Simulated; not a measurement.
`C[O][SbH][F]`, relaxed with RKS PBE0-D4/def2-TZVP from a PBE-D4/def2-SVP geometry. The force threshold is 0.005 eV/Å; the program also tests the step.

The species carries charge 0 and has multiplicity 1. Sb: def2 effective core potential.

Start:

```xyz
8

C    -0.150   -0.091   -1.068
O     0.094   -1.120   -0.120
Sb    0.235   -0.643    1.819
F     1.574    0.788    1.627
H     0.643    0.690   -1.056
H    -0.169   -0.554   -2.078
H    -1.131    0.418   -0.901
H    -1.097    0.512    1.777
```

By how much does the energy fall, and how many steps does the optimiser take? (Estimate.)

The calculation gave: 9.52 kJ/mol, in 11 steps, 1 of them rejected.

Which bonds change most? (Estimate.)

The program gave: O2–Sb3 from 2.002 to 1.935 Å; Sb3–F4 from 1.969 to 1.920 Å; Sb3–H8 from 1.763 to 1.731 Å; C1–H7 from 1.117 to 1.097 Å.

Give the relaxed structure. (Estimate.)

The calculation gave: 
```xyz
8

C    -0.141   -0.078   -1.063
O     0.145   -1.073   -0.101
Sb    0.228   -0.644    1.784
F     1.509    0.780    1.649
H     0.664    0.661   -1.126
H    -0.241   -0.571   -2.033
H    -1.077    0.446   -0.836
H    -1.087    0.479    1.726
```

Wall times of runs on this molecule (8 atoms): PBE0-D4/def2-SVP single point, 1.4 s; PBE0-D4/def2-TZVP relaxation, 45 s; PBE0-D4/def2-TZVP vibrational analysis, 1.7 min. They ran on 2 threads (processor not recorded). The program was a development build.
